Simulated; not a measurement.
Species: Fr51+. Configuration: [Kr].

Calculated with a radial shooting solver on a logarithmic mesh with Libxc functionals: non-relativistic Kohn-Sham, LB94 model potential, spin-polarised, spherical densities, point nucleus; relativity is left out, which matters for an element this heavy.

Energy parts (Ry):
| part | energy |
|---|---|
| kinetic | 41179.3350 |
| electron-nucleus | -89703.1888 |
| Hartree | 7963.6314 |
(The LB94 potential has no energy functional, so no total or exchange-correlation energy is given.)

Orbitals (lengths in bohr, moments of r in powers of bohr; r(90%) holds 90 % of the orbital's charge):
orbital,occ.,eigenvalue (Ry),<r^2>,<r>,<1/r>,r(90%)
1s,2,-6785.381,0.0004033,0.01738,86.48,0.0309
2s,2,-1325.981,0.006199,0.07276,20.48,0.111
2p,6,-1287.968,0.004556,0.06139,20.53,0.0989
3s,2,-466.7608,0.03645,0.1791,8.161,0.260
3p,6,-448.8264,0.03324,0.1698,8.122,0.251
3d,10,-415.9524,0.02513,0.1472,8.052,0.226
4s,2,-228.3941,0.1367,0.3491,4.134,0.491
4p,6,-220.3430,0.1337,0.3440,4.094,0.489
4d,0,-206.2405,0.1238,0.3293,4.013,0.478
5s,0,-136.4916,0.3729,0.5777,2.506,0.798

The highest occupied level is 4p at -2997.9 eV. The density falls to 0.001 e/bohr^3 at r = 0.89 bohr. Summed over all electrons, <r^2> = 1.640 bohr^2, which gives a Langevin (diamagnetic) susceptibility term of -1.3 x 10^-6 cm^3/mol.

Time and hardware: the calculation behind this took 0.19 s of wall time on one thread (processor not recorded).
